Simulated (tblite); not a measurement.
C5H8O2S.
SMILES with atom numbers: `[CH2:1]=[CH:2]/[CH:3]=[CH:4]/[S:5]([CH3:6])(=[O:7])=[O:8]` (hydrogens: H9, H10 on C1; H11 on C2; H12 on C3; H13 on C4; H14, H15, H16 on C6)

Computed geometry: GFN2-xTB, gas phase.

Problem. What internal coordinates does the optimisation give?

Solution. 
| bond | length (Å) | order |
| --- | --- | --- |
| C1=C2 | 1.329 | double |
| C2–C3 | 1.445 | single |
| C3=C4 | 1.327 | double |
| C4–S5 | 1.785 | single |
| S5–C6 | 1.818 | single |
| S5=O7, S5=O8 | 1.438 | double |
| C1–H9 | 1.076 | single |
| C1–H10 | 1.078 | single |
| C2–H11 | 1.082 | single |
| C3–H12 | 1.083 | single |
| C4–H13 | 1.075 | single |
| C6–H14, C6–H15, C6–H16 | 1.082 | single |

Bonds in one row agree within 0.01 Å and their mean is given. Orders are formal, as drawn. A selection of angles:
| angle | degrees |
| --- | --- |
| C1–C2–C3 | 122.9 |
| C2–C3–C4 | 125.3 |
| C3–C4–S5 | 119.4 |
| C4–S5–C6 | 103.1 |
| C4–S5–O7 | 109.0 |
| C6–S5–O7 | 108.3 |
| O7–S5–O8 | 118.3 |

Dihedral angles: C1–C2–C3–C4 -179° (antiperiplanar); C2–C3–C4–S5 180° (antiperiplanar); C3–C4–S5–C6 109° (anticlinal). The mirror-image conformer, all signs reversed, is as good.

S5 (sulfonyl sulfur) is distorted tetrahedral (angles from 103.1° to 118.3°). The C–S distances run from 1.785 Å (C4–S5, drawn single) to 1.818 Å (S5–C6, drawn single), a spread of 0.033 Å. The C–C distances run from 1.327 Å (C3=C4, drawn double) to 1.445 Å (C2–C3, drawn single), a spread of 0.118 Å. Of the pairs four or more bonds apart, O7···H12 is among the closest relative to their van der Waals radii: 2.42 Å, 89 % of the sum of Bondi's values.

Point group: C1 (no symmetry element, even within 0.4 Å). Its GFN2-xTB frequencies are all real (lowest 41 cm⁻¹). The numbers are those of one conformer.

Wall times with 16 atoms in the input: GFN2-xTB harmonic vibrations run, 0.42 s; GFN2-xTB geometry optimisation, 0.5 s. They ran on one thread of Arm Neoverse V2. This isn't a like-for-like benchmark. The hosts were shared with other jobs.
